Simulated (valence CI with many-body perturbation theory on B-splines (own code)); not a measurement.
## Level structure of Fm93+

Computed by relativistic CI+MBPT: five valence electrons over a frozen Dirac-Fock core [He], radial functions for each j: 9 s, 9 p, 8 d, 6 f, 3 g, 1 h, with the one-electron correlation potential Σ1 (screened to all orders), the two-electron term Σ2, the three-electron term Σ3, Breit, model QED; selected single and double excitations, second order for the rest, scaled by the run's own slope (own B-spline code, finite nucleus).

The last digits are not significant, and no measured levels were compared; by estimate large intervals hold to a few tenths of a per cent, small ones and those within an open d or f shell to about a per cent. Among the levels kept, up to 1900 cm⁻¹ of a level comes from second order outside the variational space, and about a tenth of that is noise between levels of different J, which matters for small intervals.

Levels 1 to 38 of 38, with energies above the lowest level, (2s^2 2p1/2^2 2p3/2) J=3/2. "Leading %" is the weight of the configuration and term that name the level; weights of strongly mixed levels are sums over their largest components and can fall short. In the jj column 3d3/2^4 stands for four electrons in 3d with j = 3/2. Lifetimes count E1, E2, E3, M1 and M2 decay at the calculated energies, and are blank where another channel may lead or the interval is too uncertain; long ones can be off by a factor of two.

| No. | Configuration | Term | J | E (× 10³ cm⁻¹) | Leading % | Lifetime | Leading jj |
| --- | --- | --- | --- | --- | --- | --- | --- |
| 1 | 2s2 2p3 | 2P° | 3/2 | 0.00 | 50 |  | 2s^2 2p1/2^2 2p3/2 (100 %) |
| 2 | 2s2 2p3 | 4S° | 3/2 | 48552 | 56 | 548 fs | 2s^2 2p1/2 2p3/2^2 (100 %) |
| 3 | 2s2 2p3 | 2D° | 5/2 | 48698 | 100 | 2.92 ps | 2s^2 2p1/2 2p3/2^2 (100 %) |
| 4 | 2s2 2p3 | 2P° | 1/2 | 49437 | 100 | 1.03 ps | 2s^2 2p1/2 2p3/2^2 (100 %) |
| 5 | 2s 2p4 | 4P | 5/2 | 53169 | 68 | 13.5 fs | 2s 2p1/2^2 2p3/2^2 (100 %) |
| 6 | 2s 2p4 | 2S | 1/2 | 54518 | 66 | 4.06 fs | 2s 2p1/2^2 2p3/2^2 (100 %) |
| 7 | 2s 2p4 | 2P | 3/2 | 54533 | 54 | 2.09 fs | 2s 2p1/2^2 2p3/2^2 (100 %) |
| 8 | 2s2 2p3 | 2P° | 3/2 | 98228 | 50 | 192 fs | 2s^2 2p3/2^3 (99 %) |
| 9 | 2s 2p4 | 4P | 3/2 | 102160 | 87 | 4.21 fs | 2s 2p1/2 2p3/2^3 (100 %) |
| 10 | 2s 2p4 | 2D | 5/2 | 102500 | 68 | 4.26 fs | 2s 2p1/2 2p3/2^3 (100 %) |
| 11 | 2s 2p4 | 2P | 1/2 | 103470 | 66 | 1.76 fs | 2s 2p1/2 2p3/2^3 (100 %) |
| 12 | 2s 2p4 | 2D | 3/2 | 103480 | 57 | 1.78 fs | 2s 2p1/2 2p3/2^3 (100 %) |
| 13 | 2p5 | 2P° | 3/2 | 108580 | 99 | 1.42 fs | 2p1/2^2 2p3/2^3 (99 %) |
| 14 | 2s2 2p2 3s | 4P | 1/2 | 126810 | 45 | 871 as | 2s^2 2p1/2^2 3s (100 %) |
| 15 | 2s2 2p2 3p | 2P° | 1/2 | 128210 | 48 | 56.8 fs | 2s^2 2p1/2^2 3p1/2 (100 %) |
| 16 | 2s2 2p2 3p | 2P° | 3/2 | 142660 | 36 | 21.1 fs | 2s^2 2p1/2^2 3p3/2 (100 %) |
| 17 | 2s2 2p2 3d | 2D | 3/2 | 143690 | 44 | 1.09 fs | 2s^2 2p1/2^2 3d3/2 (100 %) |
| 18 | 2s2 2p2 3d | 2D | 5/2 | 146970 | 38 | 194 as | 2s^2 2p1/2^2 3d5/2 (100 %) |
| 19 | 2s 2p4 | 4P | 1/2 | 152460 | 43 | 2.07 fs | 2s 2p3/2^4 (100 %) |
| 20 | 2p5 | 2P° | 1/2 | 157600 | 100 | 1.06 fs | 2p1/2 2p3/2^4 (100 %) |
| 21 | 2s2 2p2 3s | 4P | 3/2 | 175680 | 88 | 1.47 fs | 2s^2 2p1/2 2p3/2 3s (100 %) |
| 22 | 2s2 2p2 3s | 2P | 1/2 | 175810 | 67 | 652 as | 2s^2 2p1/2 2p3/2 3s (100 %) |
| 23 | 2s2 2p2 3s | 2D | 5/2 | 175810 | 66 | 1.31 fs | 2s^2 2p1/2 2p3/2 3s (100 %) |
| 24 | 2s2 2p2 3s | 2D | 3/2 | 175910 | 64 | 684 as | 2s^2 2p1/2 2p3/2 3s (100 %) |
| 25 | 2s2 2p2 3p | 4P° | 1/2 | 177040 | 50 | 82.8 fs | 2s^2 2p1/2 2p3/2 3p1/2 (100 %) |
| 26 | 2s2 2p2 3p | 4D° | 3/2 | 177080 | 53 | 72.8 fs | 2s^2 2p1/2 2p3/2 3p1/2 (100 %) |
| 27 | 2s2 2p2 3p | 2F° | 5/2 | 177150 | 51 | 62.5 fs | 2s^2 2p1/2 2p3/2 3p1/2 (100 %) |
| 28 | 2s2 2p2 3p | 2P° | 3/2 | 177830 | 43 | 40.0 fs | 2s^2 2p1/2 2p3/2 3p1/2 (99 %) |
| 29 | 2s 2p3 3s | 4P° | 5/2 | 179830 | 50 | 1.72 fs | 2s 2p1/2^2 2p3/2 3s (100 %) |
| 30 | 2s 2p3 3s | 2P° | 3/2 | 180210 | 36 | 736 as | 2s 2p1/2^2 2p3/2 3s (99 %) |
| 31 | 2s 2p3 3s | 2P° | 1/2 | 181040 | 44 | 596 as | 2s 2p1/2^2 2p3/2 3s (100 %) |
| 32 | 2s 2p3 3s | 2P° | 3/2 | 181190 | 40 | 1.15 fs | 2s 2p1/2^2 2p3/2 3s (100 %) |
| 33 | 2s 2p3 3p | 2D | 5/2 | 181320 | 27 | 486 as | 2s 2p1/2^2 2p3/2 3p1/2 (100 %) |
| 34 | 2s 2p3 3p | 4P | 3/2 | 181350 | 30 | 1.24 fs | 2s 2p1/2^2 2p3/2 3p1/2 (100 %) |
| 35 | 2s 2p3 3p | 2P | 1/2 | 182430 | 37 | 414 as | 2s 2p1/2^2 2p3/2 3p1/2 (100 %) |
| 36 | 2s 2p3 3p | 2D | 3/2 | 182440 | 36 | 625 as | 2s 2p1/2^2 2p3/2 3p1/2 (100 %) |
| 37 | 2s2 2p2 4s | 4P | 1/2 | 186390 | 45 | 1.34 fs | 2s^2 2p1/2^2 4s (100 %) |
| 38 | 2s2 2p2 4p | 2P° | 1/2 | 186940 | 48 | 2.20 fs | 2s^2 2p1/2^2 4p1/2 (100 %) |

The ionisation energy to 2s2 2p2 3P_0 of the next ion comes out as 31811 eV (NIST: 31800 ± 400 eV (theoretical)). All 38 levels together are meant to be complete up to 188290 × 10³ cm⁻¹.

Timing: a run of the calculation behind this took 43 s on one thread of Arm Neoverse N1. The host was shared, so the time is rough.
